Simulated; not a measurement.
Reactions of `[SiH3][CH2][GaH][Cl]`.

Gas-phase electronic energies from the program, PBE0-D4/def2-TZVP geometries. CCSD(T)/CBS adds triple-zeta CCSD(T) − MP2 to the extrapolated MP2 energy (def2 sets, frozen cores). This one scheme is used for every species. Functionals use def2-TZVPP. For Ga, Mg, Se outer-core shells are correlated without core-valence functions, which leaves a few kJ/mol of doubt a bond. Scalar relativity is left out up to krypton. Each species was taken in one conformer, which may not be the lowest. Close contacts that the SMILES don't draw, and that count in the energies: Ga···Cl 2.76 Å in `ClC[SiH2][GaH2]`.

```csv
reaction,MP2/CBS(def2) (kJ/mol),B2PLYP (kJ/mol),CCSD(T)/CBS(def2) (kJ/mol)
`[SiH3][CH2][GaH][Cl]` + HCl → `[Cl][GaH][Cl]` + `C[SiH3]`,-109,-121,-109
`[SiH3][CH2][GaH][Cl]` + `N[SiH2]O[SiH3]` → `[SiH3]N[SiH2]O[SiH3]` + `[CH3][GaH][Cl]`,-47,-49,-47
`[SiH3][CH2][GaH][Cl]` + `BO` → `BOC[SiH3]` + `[Cl][GaH2]`,133,111,122
`[SiH3][CH2][GaH][Cl]` + `[OH][Mg][F]` → `[F][Mg][O][SiH3]` + `[CH3][GaH][Cl]`,-112,-119,-113
`[SiH3][CH2][GaH][Cl]` + H₂Se → `[SiH3]C[SeH]` + `[Cl][GaH2]`,61,55,60
`[SiH3][CH2][GaH][Cl]` + `CC(O)(O)F` → `OC(O)(F)[SiH3]` + `C[CH2][GaH][Cl]`,90,83,86
`[SiH3][CH2][GaH][Cl]` → `ClC[SiH2][GaH2]`,202,195,192
`[SiH3][CH2][GaH][Cl]` + `CCB(O)S` → `CCB(S)O[SiH3]` + `[CH3][GaH][Cl]`,-78,-83,-78
`[SiH3][CH2][GaH][Cl]` + `NCN` → `NC[NH][GaH][Cl]` + `C[SiH3]`,-49,-54,-49
`[SiH3][CH2][GaH][Cl]` + `OC(O)=[Se]` → `OC(=[Se])O[SiH3]` + `[CH3][GaH][Cl]`,-79,-79,-76
```

Largest T1 diagnostic: 0.016, for `OC(=[Se])O[SiH3]`.

Wall-clock times of runs on species here (2 to 15 atoms): PBE0-D4/def2-TZVPP single point (24 runs), 0.2 to 5.5 s each on 2 to 4 threads, plus one NVIDIA H100 GPU for 2 of the runs; PBE0-D4/def2-TZVP vibrational analysis (18 runs), 1.5 s to 3 min each on 2 to 4 threads. They ran on various AMD EPYC, Arm Neoverse and Intel Xeon processors (where recorded). Some hosts and some GPUs were shared with other jobs. The program was a development build.
